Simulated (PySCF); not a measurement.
CH$_{3}$BO, charge +1, doublet, geometry from GFN2-xTB (a state made from the parent by changing its charge; the spin is typed, not shown lowest); WB97M-V/6-31G (PySCF).

PySCF was given this input:
```python
from pyscf import gto, scf, dft

mol = gto.M(
    atom='''
B    -1.219616   -0.116777   -0.411831
H    -1.804596   -0.746424    0.417949
H    -1.501985    0.912460   -0.948607
H    -1.633522   -0.783471   -1.312797
O     1.233239    0.143631    0.447445
C     0.195379    0.008712    0.053841
''',
    basis='6-31g',
    charge=1,
    spin=1,
    verbose=4,
)

mf = dft.UKS(mol)
mf.xc = 'wb97m_v'
mf.kernel()
```

Task: What does PySCF print? Leave out banner, timings and long lists.

Result: 
```
PySCF version 2.14.0

[INPUT] verbose = 4
[INPUT] num. atoms = 6
[INPUT] num. electrons = 21
[INPUT] charge = 1
[INPUT] spin (= nelec alpha-beta = 2S) = 1
[INPUT] symmetry False subgroup None
[INPUT] Mole.unit = angstrom
[INPUT] Symbol           X                Y                Z      unit          X                Y                Z       unit  Magmom
[INPUT]  1 B     -1.219616000000  -0.116777000000  -0.411831000000 AA   -2.304740217138  -0.220676547648  -0.778247799606 Bohr   0.0
[INPUT]  2 H     -1.804596000000  -0.746424000000   0.417949000000 AA   -3.410192205486  -1.410536932802   0.789809144036 Bohr   0.0
[INPUT]  3 H     -1.501985000000   0.912460000000  -0.948607000000 AA   -2.838340293205   1.724299499621  -1.792607429845 Bohr   0.0
[INPUT]  4 H     -1.633522000000  -0.783471000000  -1.312797000000 AA   -3.086909198452  -1.480545616539  -2.480826787151 Bohr   0.0
[INPUT]  5 O      1.233239000000   0.143631000000   0.447445000000 AA    2.330483956132   0.271423252997   0.845548505806 Bohr   0.0
[INPUT]  6 C      0.195379000000   0.008712000000   0.053841000000 AA    0.369212800491   0.016463293997   0.101744744273 Bohr   0.0

nuclear repulsion = 57.0656555723336
number of shells = 21
number of NR pGTOs = 78
number of NR cGTOs = 33
basis = 6-31g
ecp = {}

******** <class 'pyscf.dft.uks.UKS'> ********
method = UKS
initial guess = minao
damping factor = 0
level_shift factor = 0
DIIS = <class 'pyscf.scf.diis.CDIIS'>
diis_start_cycle = 1
diis_space = 8
diis_damp = 0
SCF conv_tol = 1e-09
SCF conv_tol_grad = None
SCF max_cycles = 50
direct_scf = True
direct_scf_tol = 1e-13
number electrons alpha = 11  beta = 10
XC library pyscf.dft.libxc version 7.1.2
    S. Lehtola, C. Steigemann, M. J. T. Oliveira, and M. A. L. Marques,  SoftwareX 7, 1–5 (2018)
XC functionals = wb97m_v
    N. Mardirossian and M. Head-Gordon,  J. Chem. Phys. 144, 214110 (2016)
radial grids:
    Treutler-Ahlrichs [JCP 102, 346 (1995); DOI:10.1063/1.469408] (M4) radial grids

becke partition: Becke, JCP 88, 2547 (1988); DOI:10.1063/1.454033
pruning grids: <function nwchem_prune>
grids dens level: 3
symmetrized grids: False
atomic radii adjust function: <function treutler_atomic_radii_adjust>
** Following is NLC and NLC Grids **
NLC functional = wb97m_v
radial grids:
    Treutler-Ahlrichs [JCP 102, 346 (1995); DOI:10.1063/1.469408] (M4) radial grids

becke partition: Becke, JCP 88, 2547 (1988); DOI:10.1063/1.454033
pruning grids: <function nwchem_prune>
grids dens level: 3
symmetrized grids: False
atomic radii adjust function: <function treutler_atomic_radii_adjust>
small_rho_cutoff = 0
Set gradient conv threshold to 3.16228e-05
tot grids = 71672
tot grids = 71672
init E= -140.261217456375

cycle= 1 E= -139.304482311575  delta_E= 0.957  |g|= 0.49  |ddm|= 1.57
cycle= 2 E= -139.148016350338  delta_E= 0.156  |g|= 0.887  |ddm|= 0.871
cycle= 3 E= -139.433703229501  delta_E= -0.286  |g|= 0.038  |ddm|= 0.463
cycle= 4 E= -139.434625491512  delta_E= -0.000922  |g|= 0.0132  |ddm|= 0.0526
cycle= 5 E= -139.434754980725  delta_E= -0.000129  |g|= 0.00255  |ddm|= 0.0175
cycle= 6 E= -139.434769681081  delta_E= -1.47e-05  |g|= 0.00103  |ddm|= 0.00569
cycle= 7 E= -139.434772440316  delta_E= -2.76e-06  |g|= 0.000444  |ddm|= 0.00233
cycle= 8 E= -139.434773128648  delta_E= -6.88e-07  |g|= 0.000164  |ddm|= 0.00136
cycle= 9 E= -139.434773236493  delta_E= -1.08e-07  |g|= 5.37e-05  |ddm|= 0.000625
cycle= 10 E= -139.434773247185  delta_E= -1.07e-08  |g|= 2.11e-05  |ddm|= 0.000183
cycle= 11 E= -139.434773248768  delta_E= -1.58e-09  |g|= 9.99e-06  |ddm|= 7.9e-05
cycle= 12 E= -139.434773248999  delta_E= -2.31e-10  |g|= 5.98e-06  |ddm|= 2.51e-05
Extra cycle  E= -139.434773249015  delta_E= -1.6e-11  |g|= 8.27e-06  |ddm|= 9.35e-06
converged SCF energy = -139.434773249015  <S^2> = 0.75369889  2S+1 = 2.0036955
```
